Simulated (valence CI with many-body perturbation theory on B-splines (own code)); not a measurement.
# Pa70+: what the settings do

Computed by relativistic CI+MBPT: three valence electrons over a frozen Dirac-Fock core [Ar], a basis of 6 s, 6 p, 5 d, 5 f, 1 g functions for each j, with the one-electron correlation potential Σ1 (screened to all orders), the two-electron term Σ2, the three-electron term Σ3, Breit, model QED; selected single and double excitations, second order for the rest, scaled by the run's own slope (own B-spline code, finite nucleus).

The last digits are not significant, and no measured levels were compared; by estimate large intervals hold to a few tenths of a per cent, small ones and those within an open d or f shell to about a per cent. The list stops below the first excitations out of the core. Only levels of the ground parity were solved; by the run's estimate the other parity begins above the list, which can be wrong where configurations are misplaced.

The reference run has the lowest level (3d3/2^3) J=3/2 and an ionisation energy of 8589.61 eV. Its largest variational space holds 2121 state functions.

Levels are named by their leading jj configuration (3d3/2^4 stands for four electrons in 3d with j = 3/2), which in mixed levels can hold well under half, so a name can repeat and another be missing. Letters in brackets count levels of one name in rising energy.

Changed runs:
A. highest l in the core sums 6 → 4; selection threshold (hartree) 2e-08 → 1e-05
B. scale of Σ1 1 → 0.9
C. size limit of the variational space 10000 → 6000
D. scale of Σ1 1 → 2 (bad on purpose)

Excitation energies of the reference run in cm⁻¹, and shifts in cm⁻¹:

```csv
Level,Reference,A,B,C,D
(3d3/2^2 3d5/2) J=5/2 [a],1488070,+117,-369,0,+3692
(3d3/2^2 3d5/2) J=3/2,1550840,+59,-370,0,+3703
(3d3/2^2 3d5/2) J=9/2,1580030,+200,-370,0,+3700
(3d3/2^2 3d5/2) J=7/2,1592620,+127,-372,0,+3724
(3d3/2^2 3d5/2) J=1/2,1607800,+3.1,-372,0,+3722
(3d3/2^2 3d5/2) J=5/2 [b],1871380,-83,-383,0,+3828
Ionisation energy (eV),8589.61,+0.11,-0.28,0,+2.82
```

No effect on these energies: C.

Time and hardware: 5 timed runs behind this took 9.8 to 12 s of wall time each (median 11 s), on one thread of Arm Neoverse V2. The hosts were shared, so the times are rough.
